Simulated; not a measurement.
Results of a calculation; reference values are marked as such.
Fractional charge and spin in the 7s shell of rutherfordium: the spin-up occupation runs from 0 to 1 and the spin-down occupation from 0 to 1; the fullest corner is Rf, [Rn] 5f14 6d(up 1, down 1) 7s(up 1, down 1). Level of theory: scalar-relativistic Kohn-Sham, PBEsol, spin-polarised, spherical densities, finite nucleus; Fermi nuclear charge, rms radius of each element as measured or else 0.836 A^(1/3) + 0.57 fm (a radial shooting solver on a logarithmic mesh with Libxc functionals). Energy (eV) minus the two flat planes that join the four corners (they meet along the diagonal where the two added fractions sum to one electron); zero is where a piecewise linear energy would lie.

down \ up       0     0.5       1
0           0.000  -0.794   0.000
0.5        -0.794   0.210  -0.703
1           0.000  -0.703   0.000

Corners above the fullest one (they belong to Rf+ and the next ion): (up 1, down 0) 8.619 eV, (up 0, down 1) 8.619 eV, (up 0, down 0) 24.086 eV. With half an added electron in each spin the energy lies 0.210 eV from the planes, and with half an added electron in spin up alone -0.794 eV. The planes are only a guide here: the flat-plane condition holds for ground states with one frontier orbital, while this shell lies below other occupied shells, so the corners above the fullest one are inner-hole states and not the ground states of those ions.

Timing: 6 timed runs behind this took 0.47 to 0.52 s of wall time each (median 0.5 s), on one thread (processor not recorded).
